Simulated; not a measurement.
Results of a calculation; reference values are marked as such.
Exchange energies: the exact (Fock) value of the Kohn-Sham orbitals and density-functional approximations, as 100 (|E| - |E exact|)/|E exact|, negative where the magnitude is too small. Species: Cs4+ [Kr] 4d10 5s2 5p3; Ac3+ [Rn]; Se4+ [Ar] 3d10 4s2. Level of theory: non-relativistic Kohn-Sham, exchange-only B88, spin-polarised, spherical densities, point nucleus (a radial shooting solver on a logarithmic mesh with Libxc functionals). Every spin shell is full or empty, so the densities are truly spherical. Functionals are evaluated on that one density, not self-consistently.

functional,Cs4+,Ac3+,Se4+
exact (hartree),-182.881,-407.900,-84.0630
LDA,-4.70,-3.68,-5.62
PBE,-0.43,-0.38,-0.30
revPBE,-0.30,-0.30,-0.10
PW91,-0.01,0.00,+0.13
PW86,-0.24,-0.47,+0.19
WC,-0.84,-0.64,-0.90
SOGGA,-2.22,-1.78,-2.50
B86b,-0.02,-0.05,+0.19
G96,+0.36,+0.43,+0.43
TPSS,-0.33,-0.50,+0.02

Run times: 3 timed runs behind this took 0.24 to 0.42 s of wall time each, on one thread (processor not recorded).
